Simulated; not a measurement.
Molecule: C$_{2}$H$_{3}$, net charge 1, singlet state. It need not be the lowest isomer of its formula. 
Geometry from a B3LYP-D3(BJ)/def2-TZVP optimisation:
```xyz
5

C     -0.6093    -0.0715    -0.0082
C      0.6086    -0.0774     0.0055
H     -1.6878    -0.0752    -0.0204
H      1.6870    -0.0915     0.0174
H      0.0049     1.0601     0.0193
```
Charge +1, spin multiplicity 1.

Basis-set convergence of Hartree-Fock and MP2 correlation energies (hartree) with the program. Cores are frozen in the correlated levels unless marked. No spin-orbit coupling. Non-relativistic.

```csv
basis,functions,E(HF),"E(corr, MP2)"
aug-cc-pVDZ,73,-77.08811,-0.25062
aug-cc-pVTZ,161,?,?
```

Q: Fill in the missing entries.

A: 
- aug-cc-pVTZ, E(HF): -77.11100
- aug-cc-pVTZ, E(corr, MP2): -0.30052
